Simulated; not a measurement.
Ionisation ladder of einsteinium, from Es XXIII to Es XLIV. Each ion is in the ground configuration listed by NIST, and IE = E(next ion) - E(this ion). All-electron calculation, Dirac Kohn-Sham, PBE, spin-unpolarised, spherical densities, point nucleus; open shells are shared between the two j in proportion to 2j + 1. Program: a radial shooting solver on a logarithmic mesh with Libxc functionals.

species              configuration  E (hartree)  IE, Delta-SCF (eV)  <r> HOMO (bohr)  IE, NIST (eV)    kind  error (eV)
Es XXIII             [Xe] 4f14 5d9  -33842.9920              614.90            0.702            606  theory        +8.9
Es XXIV              [Xe] 4f14 5d8  -33820.3949              647.42            0.695            638  theory        +9.4
Es XXV               [Xe] 4f14 5d7  -33796.6025              680.34            0.689            672  theory        +8.3
Es XXVI              [Xe] 4f14 5d6  -33771.6007              713.63            0.683            705  theory        +8.6
Es XXVII             [Xe] 4f14 5d5  -33745.3754              747.29            0.677            738  theory        +9.3
Es XXVIII            [Xe] 4f14 5d4  -33717.9132              781.30            0.672            790  theory        -8.7
Es XXIX              [Xe] 4f14 5d3  -33689.2008              815.67            0.666            824  theory        -8.3
Es XXX               [Xe] 4f14 5d2  -33659.2256              850.37            0.661            861  theory       -10.6
Es XXXI              [Xe] 4f14 5d1  -33627.9751              885.39            0.655            895  theory        -9.6
Es XXXII                 [Xe] 4f14  -33595.4376              1095.5            0.613           1060  theory       +35.5
Es XXXIII   [Kr] 4d10 4f14 5s2 5p5  -33555.1798              1134.0            0.609           1100  theory       +34.0
Es XXXIV    [Kr] 4d10 4f14 5s2 5p4  -33513.5062              1172.8            0.605           1140  theory       +32.8
Es XXXV     [Kr] 4d10 4f14 5s2 5p3  -33470.4079              1211.8            0.601           1180  theory       +31.8
Es XXXVI    [Kr] 4d10 4f14 5s2 5p2  -33425.8764              1251.0            0.597           1310  theory       -59.0
Es XXXVII   [Kr] 4d10 4f14 5s2 5p1  -33379.9030              1290.5            0.594           1360  theory       -69.5
Es XXXVIII      [Kr] 4d10 4f14 5s2  -33332.4783              1496.9            0.530           1480  theory       +16.9
Es XXXIX        [Kr] 4d10 4f14 5s1  -33277.4680              1540.2            0.528           1530  theory       +10.2
Es XL               [Kr] 4d10 4f14  -33220.8679              1832.8            0.298           1690  theory      +142.8
Es XLI              [Kr] 4d10 4f13  -33153.5141              1906.8            0.295           1780  theory      +126.8
Es XLII             [Kr] 4d10 4f12  -33083.4422              1981.8            0.293           1870  theory      +111.8
Es XLIII            [Kr] 4d10 4f11  -33010.6128              2057.9            0.290           1950  theory      +107.9
Es XLIV             [Kr] 4d10 4f10  -32934.9872              2135.0            0.287           2040  theory       +95.0

Reference values: NIST Atomic Spectra Database (exp. = measured, semi-emp. = semi-empirical, theory = theoretical value adopted there). The ionisation energy per charge of the ion left behind rises most, in proportion, at Es XXXII ([Xe] 4f14), from 28.561 to 34.233 eV. Spin polarisation and multiplet splitting are left out, so open shells lie too high by an amount that depends on their filling. Sharing an open shell by 2j + 1 raises it above the true ground level by a part of the spin-orbit splitting, which enters the differences from NIST.

Beside tabulated values, note that spin-unpolarised runs miss the spin-polarisation part of the exchange energy of open shells.

Run times: 23 timed runs behind this took 0.14 to 0.19 s of wall time each (median 0.17 s), on one thread (processor not recorded).
